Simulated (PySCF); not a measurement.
Input of a run (PBE0-D3(BJ)/def2-SVP geometry optimisation, gas phase (PySCF 2.14.0)), started from GFN2-xTB:
```
{"job": {"xc": "PBE0", "basis": "def2-SVP", "d3": "d3bj", "grid": 1, "shake": 0.01, "kind": "geom"}, "charge": 0, "multiplicity": 1}
B      2.875760    -1.363360     0.089440
C      2.405000     0.004400    -0.575920
B      1.351170     0.649250     0.419570
C     -0.126200     0.438740     0.274620
C     -0.710770    -0.578810    -0.534850
C     -2.077540    -0.747560    -0.633580
C     -2.931220     0.083980     0.051200
C     -2.414000     1.102360     0.843320
C     -1.063880     1.265460     0.983780
H      3.709190    -1.353290     0.892600
H      2.311330    -2.344320    -0.183380
H      1.969840    -0.145300    -1.547620
H      3.233160     0.692840    -0.678940
H      1.749280     1.314690     1.321430
H     -0.049830    -1.244820    -1.061780
H     -2.468290    -1.530220    -1.244840
H     -4.007430    -0.037000    -0.040070
H     -3.110180     1.759460     1.389260
H     -0.676100     2.040570     1.596410
```

Output (energies in Eh, forces in Eh/bohr):
```
step   0  E = -321.81623022  max force = 0.053323
step   1  E = -321.82581374  max force = 0.008824
step   2  E = -321.82610912  max force = 0.002551
step   3  E = -321.82611148  max force = 0.003100
step   4  E = -321.82624787  max force = 0.002215
step   5  E = -321.82625891  max force = 0.001365
step   6  E = -321.82629192  max force = 0.000431
step   7  E = -321.82630020  max force = 0.000545
step   8  E = -321.82631439  max force = 0.000288
optimisation converged
```

Summarise the run.

The energy falls by 6.3 kcal/mol over 9 energy and gradient evaluations, the largest force component goes from 0.0533 to 2.9e-04 Eh/bohr, and the atoms move by 0.162 Å rms after alignment. The bond that changes most is B1–H10 (three-coordinate boron to B–H hydrogen), which lengthens by 0.053 Å. Bonds longer at the end by more than 0.005 Å: 14 of 19; shorter: 5. Among the angles that change most is H12–C2–H13, from 108.2° to 112.5°. Among the dihedrals that turn most is C2–B3–C4–C9, from -166° to -177°. The energy never rose by more than 1e-6 Eh on the way. The first step brought 95 % of the lowering.

What are the final bond lengths?

B1–C2 1.552 Å, C2–B3 1.575 Å, B3–C4 1.550 Å, C4–C5 1.409 Å, C5–C6 1.391 Å, C6–C7 1.396 Å, C7–C8 1.395 Å, C8–C9 1.392 Å, C4–C9 1.409 Å, B1–H10 1.211 Å, B1–H11 1.211 Å, C2–H12 1.100 Å, C2–H13 1.102 Å, B3–H14 1.213 Å, C5–H15 1.094 Å, C6–H16 1.093 Å, C7–H17 1.093 Å, C8–H18 1.093 Å, C9–H19 1.093 Å. Numbering counts from 1 in the input's order; the species is `BCBc1ccccc1`.

The run used 176 basis functions and 60 SCF cycles in all.

PBE0-D3(BJ)/def2-SVP frequencies: not computed here. The numbers are those of one conformer.

The PBE0-D3(BJ)/def2-SVP geometry optimisation behind this (19 atoms in its input) took 2.1 min on one thread of Arm Neoverse V2, with a peak memory of 0.79 GiB. The host was shared with other jobs, which can slow a run.
